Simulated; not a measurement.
Series GeH2X2: PBE0-D4/def2-SVP single points on relaxed structures, gas phase. Binding counts from free atoms in the multiplicity of their measured ground term, without zero-point energy. The structures are stationary points that may keep the symmetry of their start.

```
                    species  atoms    state            geometry  HOMO (eV)  LUMO (eV)  gap (eV)  binding per atom (eV)  point group (within 0.1 Å)
       Ge(CN)2H2 (C2H2GeN2)      7  singlet  r2SCAN-D4/def2-SVP     -10.08      -1.19      8.88                   4.35                         C2v
      Ge(CF3)2H2 (C2H2F6Ge)     11  singlet  r2SCAN-D4/def2-SVP      -9.49       0.20      9.70                   3.90                          C2
      Ge(vinyl)2H2 (C4H8Ge)     13  singlet     PBE-D4/def2-SVP      -7.66      -0.39      7.27                   4.01                          C2
      Ge(OAc)2H2 (C4H8GeO4)     17  singlet  r2SCAN-D4/def2-SVP      -8.11       0.04      8.15                   4.38                         C2v
Ge(eta1-allyl)2H2 (C6H12Ge)     19  singlet     PBE-D4/def2-SVP      -6.66      -0.01      6.65                   4.12                          C2
```

Estimate the rows for Ge(CCH)2H2 (C4H4Ge) (singlet, PBE0-D4/def2-SVP geometry); GeH2(OiPr)2 (C6H16GeO2) (singlet, PBE-D4/def2-SVP geometry).


```csv
species,atoms,state,geometry,HOMO (eV),LUMO (eV),gap (eV),binding per atom (eV),point group (within 0.1 Å)
Ge(CCH)2H2 (C4H4Ge),9,singlet,PBE0-D4/def2-SVP,-8.06,-0.07,7.99,4.30,C2v
GeH2(OiPr)2 (C6H16GeO2),25,singlet,PBE-D4/def2-SVP,-7.59,1.02,8.61,4.03,C2
```

The gap (eV) runs from 6.65 (Ge(eta1-allyl)2H2) to 9.70 (Ge(CF3)2H2).

Time and hardware: 22 of the runs behind this (inputs of 7 to 25 atoms) took 1.4 to 50 s of wall time each (median 5.8 s), on 2 to 4 threads of various AMD EPYC, Arm Neoverse and Intel Xeon processors, plus one NVIDIA H100 GPU for 5 of the runs. The hosts and some GPUs were shared, and the program was a development build.
